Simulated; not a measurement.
C III, configuration [He] 2s2 (the NIST ground configuration).

Method: non-relativistic Kohn-Sham, MS2 meta-GGA, spin-unpolarised, spherical densities, point nucleus; meta-GGA in the generalised Kohn-Sham scheme; computed with a radial shooting solver on a logarithmic mesh with Libxc functionals.

Energy parts (eV):
part                     energy
total                  -994.051
kinetic                 991.609
electron-nucleus      -2192.703
Hartree                 327.788
exchange-correlation   -120.745

Orbitals (lengths in bohr, moments of r in powers of bohr):
orbital	occ.	eigenvalue (eV)	<1/r>
1s	2	-311.2104	5.662
2s	2	-40.8482	1.053

The highest occupied level is 2s at -40.848 eV. Summed over all electrons, <r^2> = 4.557 bohr^2, which gives a Langevin (diamagnetic) susceptibility term of -3.61 x 10^-6 cm^3/mol. Virial ratio -V/T = 2.00246. The density falls to 0.001 e/bohr^3 at r = 2.78 bohr.

Run on one thread of a shared host, so times are rough (Arm Neoverse V2): 0.04 s of CPU time, 0.04 s wall, 15 iterations on 2476 mesh points.

Empty levels of this run are not shown, since the potential may be unsettled where no density lies.
